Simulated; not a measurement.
Ac9+, 80 electrons, occupied as [Hg]. Calculated with a radial shooting solver on a logarithmic mesh with Libxc functionals: scalar-relativistic Kohn-Sham, exchange-only LDA, spin-polarised, spherical densities, point nucleus.

Normalised radial functions P(r) = r R(r), r in bohr:

r              5s
0.00156    0.1738
0.002403   0.2188
0.003701   0.2592
0.005747   0.2755
0.008852   0.2330
0.01363    0.0921
0.021     -0.1533
0.03261   -0.3906
0.05023   -0.3195
0.07737    0.2173
0.1201     0.5832
0.1851    -0.1776
0.285     -0.8269
0.4391     0.4314
0.6817     1.4467
1.05       0.7046
1.617      0.0911
2.511      0.0020
3.869      0.0000

5s: eigenvalue -371.62 eV, 4 radial nodes at r = 0.0163, 0.0668, 0.173, 0.394 bohr, <r> = 0.711 bohr, 90 % of the charge inside 1.01 bohr.

The calculation behind this needed 0.34 s of wall time on one thread (processor not recorded).
